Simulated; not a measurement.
CH5Al2, SMILES `[CH3][Al-][AlH2]` (charge -1, multiplicity 1).

Z-matrix (Å, degrees):
```
Al
C 1 2.0220
H 2 1.0942 1 113.36
H 2 1.0975 3 108.19 1 -122.80
H 2 1.0977 3 108.12 4 -114.95
Al 1 2.5632 2 123.28 3 -179.66
H 6 1.6429 1 118.45 2 115.27
H 6 1.6431 7 106.21 1 -135.84
```
Charge -1, spin multiplicity 1.

### Question
Give the natural occupations of the active orbitals, the CASSCF energy and the corrected energy for frozen-core SC-NEVPT2@CASSCF(2e,2o)/aug-cc-pVTZ // PBE0-D3(BJ)/def2-TZVPD run with an electronic-structure code.

### Answer

```json
{
  "natural_occupations": "1.81, 0.19",
  "CASSCF energy": "-524.6256 Ha",
  "corrected_energy": "-524.9707 Ha"
}
```
